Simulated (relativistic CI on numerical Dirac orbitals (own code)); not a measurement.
# Pa⁴⁺: M4,5 absorption edge

Computed with this model: Dirac-Coulomb-Breit CI, orbitals from a KLI potential per configuration, model QED (radiative potential, 1s self-energy scaled to tabulated hydrogen-like ionisation energies), multiplet model of core-to-valence dipole absorption, unscaled Slater integrals; configurations [Rn] 5f → [Ar] 3d9 4s2 4p6 4d10 4f14 5s2 5p6 5d10 5f2 6s2 6p6; 300 K; Lorentzian 1.8 eV and Gaussian 0.5 eV FWHM. Energies are those of the free ion, without screening or charge transfer. The branching ratio is the share of the lower-energy edge in the whole absorption, uncertain by about 0.02 where the edges overlap. S is read from ⟨S²⟩ = S(S + 1).

Field parameters in Wybourne normalisation. The field is a parameter set, without covalency.

Case free ion, the dichroism is that of the ground state at zero temperature, magnetised by magnetic field 10 T along z. The dichroism I(Δm = −1) − I(Δm = +1), over the sum of the three polarisations, integrates to 0.0001 on the lower edge and -0.0703 on the upper edge. The branching ratio is 0.648.

Q: Use the orbital sum rule with 13 holes to get ⟨Lz⟩.

A: For a d → f edge ⟨Lz⟩ = 3 × n_h × (sum of both integrals) in this sign convention = -2.74; the ground state itself has ⟨Lz⟩ = -2.86 and ⟨Sz⟩ = 0.36. The rule assumes one radial integral for both edges, which relativistic orbitals only approach.
